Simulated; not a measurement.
`B[SiH](Cl)Br` + NH₃ → `B[SiH](N)Cl` + HBr at 500 K and 1 bar (ligand exchange at the Si–Br bond).

Calculated with an electronic-structure code (gas phase, PBE0-D4/def2-TZVP geometries, no zero-point term in ΔE). CCSD(T)/CBS is the MP2 limit (def2-TZVPP, def2-QZVPP) plus CCSD(T) − MP2 in def2-TZVPP, frozen cores. This one scheme is used for every species. For Br outer-core shells are correlated without core-valence functions, which leaves a few kJ/mol of doubt a bond. Scalar relativity is left out up to krypton. One conformer a species, not always the lowest. Close contacts that the SMILES don't draw, and that count in the energies: Br···B 2.50 Å in `B[SiH](Cl)Br`; Cl···B 2.18 Å in `B[SiH](N)Cl`.

```json
{"species": "`B[SiH](Cl)Br`", "CCSD(T)/CBS energy (Eh)": "-3348.83268", "H − E (kJ/mol)": "124.7", "S (J/(mol·K))": "393.7"}
{"species": "NH₃", "CCSD(T)/CBS energy (Eh)": "-56.50880", "H − E (kJ/mol)": "108.2", "S (J/(mol·K))": "211.8"}
{"species": "`B[SiH](N)Cl`", "CCSD(T)/CBS energy (Eh)": "-831.40661", "H − E (kJ/mol)": "195.4", "S (J/(mol·K))": "385.7"}
{"species": "HBr", "CCSD(T)/CBS energy (Eh)": "-2573.91920", "H − E (kJ/mol)": "30.5", "S (J/(mol·K))": "213.7"}
```

H − E and S are ideal-gas, rigid-rotor, harmonic terms from PBE0-D4/def2-TZVP, for one conformer and one mirror image of each species. 1 Eh = 2625.50 kJ/mol, R = 8.31446 J/(mol·K).

**Question.** By hand: ΔE, ΔH, ΔS and ΔG.

**Answer.** ΔE = (-831.40661) + (-2573.91920) − (-3348.83268) − (-56.50880) = 0.01567 Eh = 41.1 kJ/mol. Δ(H − E) = 195.4 + 30.5 − 124.7 − 108.2 = -7.0, so ΔH = 34.1 kJ/mol. ΔS = 385.7 + 213.7 − 393.7 − 211.8 = -6.1 J/(mol·K). ΔG = 34.1 − 500 × (-6.1)/1000 = 37.1 kJ/mol.

**Question.** By hand: the equilibrium constant, and the temperature at which ΔG would vanish if ΔH and ΔS stayed fixed.

**Answer.** log₁₀ K = −ΔG/(RT ln 10) = -3.9. ΔH and −TΔS have one sign here, so there is no such temperature.

The number of gas molecules stays the same, so ΔS is small and ΔH decides. A doubt of 5 kJ/mol in ΔE shifts log₁₀ K by 0.5 here. Other conformers and mirror images would add mixing entropy, several J/(mol·K) or more a flexible species. These are equilibria of isolated gas molecules and say nothing of rates. Largest T1 diagnostic: 0.012 (customary marks: 0.02 for closed shells, 0.045 for open ones).

ΔS is within the doubt of such terms, so its sign, and with it that verdict, could turn.

Wall-clock times of runs on species here (2 to 9 atoms): PBE0-D4/def2-TZVPP single point (4 runs), 0.46 to 3.7 s each; CCSD(T)/def2-QZVPP single point (2 runs), 6.5 to 10 s each; MP2/def2-QZVPP single point (2 runs), 15 to 21 s each; PBE0-D4/def2-TZVP relaxation (4 runs), 2.4 to 40 s each; CCSD(T)/def2-TZVPP single point (4 runs), 0.89 s to 1.7 min each; PBE0-D4/def2-TZVP vibrational analysis (4 runs), 3.5 s to 2.4 min each. They ran on 2 threads of various AMD EPYC and Arm Neoverse processors. The hosts were shared with other jobs. The program was a development build.
